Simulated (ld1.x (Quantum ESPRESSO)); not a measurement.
## Logarithmic derivatives: manganese, RRKJ

- Element: manganese
- Generator: ld1.x (Quantum ESPRESSO) 7.5
- Type: norm-conserving RRKJ (Kleinman–Bylander form)
- Functional: Wu–Cohen
- Relativity: scalar-relativistic
- Frozen core: [Ar]
- Valence charge: 7
- Reference configuration: 3d5.5 4s1.5 4p0
- Partial waves: 4p (bound, empty): rc 3.70 bohr; 3d (bound): rc 1.55 bohr; 4s (bound): rc 2.25 bohr
- Local potential: the s channel
- Core correction: a·sin(br)/r model core inside 1.15 bohr
- rho0: 0.001

The phase is arctan(r·u′/u) with u = r·R(r), unwrapped; energies in Ry, scanned from -2 to 5 Ry. A pole is an energy at which the radial function vanishes at the test radius. The pseudo phase is shifted by a multiple of π to meet the all-electron one at the reference energy, and phase errors are pseudo minus all-electron; the curves can meet again beyond the range given. Levels narrower than the energy grid can be missing from the lists of poles.

```json
{"channel": "s", "radius (bohr)": "4.00", "reference energy (Ry)": "-0.34", "poles, all-electron": "0.01, 2.95", "poles, pseudo": "0.00, 2.73", "unbroken range about the reference energy with phases within 0.05 rad": "below 1.0", "phase error 1 Ry above the reference energy (rad)": "-0.009"}
{"channel": "p", "radius (bohr)": "4.00", "reference energy (Ry)": "-0.08", "poles, all-electron": "0.55, 3.58", "poles, pseudo": "0.55, 3.51", "unbroken range about the reference energy with phases within 0.05 rad": "below 1.7", "phase error 1 Ry above the reference energy (rad)": "-0.002"}
{"channel": "d", "radius (bohr)": "4.00", "reference energy (Ry)": "-0.36", "poles, all-electron": "-0.34, 1.56, 4.68", "poles, pseudo": "-0.34, 1.75", "unbroken range about the reference energy with phases within 0.05 rad": "below 0.3", "phase error 1 Ry above the reference energy (rad)": "+0.210"}
```

Phases in the p channel:

```csv
E (Ry),all-electron,pseudo
-2.00,1.383,1.383
-1.52,1.350,1.350
-1.04,1.290,1.290
-0.56,1.129,1.129
-0.08,-0.290,-0.290
0.40,-1.496,-1.496
0.88,-1.688,-1.689
1.36,-1.895,-1.904
1.84,-3.075,-3.190
2.32,-4.412,-4.431
2.80,-4.602,-4.610
3.28,-4.679,-4.686
3.76,-4.731,-4.738
4.24,-4.779,-4.790
4.72,-4.845,-4.864
```

Timing: the run behind this took 2.2 s (wall time) on one thread (processor not recorded).
